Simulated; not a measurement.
Reactions of CH₆BNO (`NCBO`).

Isolated molecules relaxed with PBE0-D4/def2-TZVP; ΔE leaves out vibrations. CCSD(T)/CBS is the MP2 limit (def2-TZVPP, def2-QZVPP) plus CCSD(T) − MP2 in def2-TZVPP, frozen cores. This one scheme is used for every species. DFT in def2-TZVPP. Each species was taken in one conformer, which may not be the lowest.

```json
{"reaction": "`NCBO` + `BCCl` → `BC(Cl)BO` + CH₃NH₂", "r2SCAN-D4 (kJ/mol)": "-19"}
{"reaction": "`NCBO` + `CBC` → `CBCBO` + CH₃NH₂", "r2SCAN-D4 (kJ/mol)": "-1"}
{"reaction": "`NCBO` → `BOCN`", "r2SCAN-D4 (kJ/mol)": "65"}
{"reaction": "`NCBO` + H–F → `NCBF` + H₂O", "r2SCAN-D4 (kJ/mol)": "7"}
```

Problem. Give the CCSD(T)/CBS values in the same order. (Best estimate.)

Solution. The calculation gave: -17, -2, 66, 10 kJ/mol.

Largest T1 diagnostic: 0.013, for `BOCN`.

Wall-clock times of runs on species here: PBE0-D4/def2-TZVP vibrational analysis (7 runs), 0.8 s to 2 min each. They ran on 2 threads of Arm Neoverse V1 (where recorded). Some shared hosts; development build.
